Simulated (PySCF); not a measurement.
CmAl at PBE

Computed with PBE; PySCF, spin-free X2C with a Gaussian nucleus, basis sets Cm ANO-RCC-VDZP, Al ANO-RCC-VDZP.

```
state                                            : decet, about 7.1 electrons in the 5f shell (Mulliken)
bond length                                      : 2.866 Å
harmonic wavenumber                              : 239 cm⁻¹
force constant                                   : 0.818 mdyn/Å
rotational constant Be                           : 0.08436 cm⁻¹
anharmonicity ωexe                               : 0.799 cm⁻¹
vibration–rotation constant αe                   : 0.000354 cm⁻¹
well depth De to Cm (5f7 6d1 7s2) + Al           : 1.91 eV
dissociation energy D0                           : 1.90 eV
bond order (Mayer)                               : 2.03
dipole moment (positive dipole means Cm(−)Al(+)) : -2.55 D
```

These are scalar-relativistic numbers at best; spin–orbit coupling would shift them, the dissociation energy most. Counting both spins, an empty level lies below a filled one in this solution, because spin and occupation are held. The state is the lowest single determinant that the PBE0 search found; with open d or f shells the true ground state can be another one.
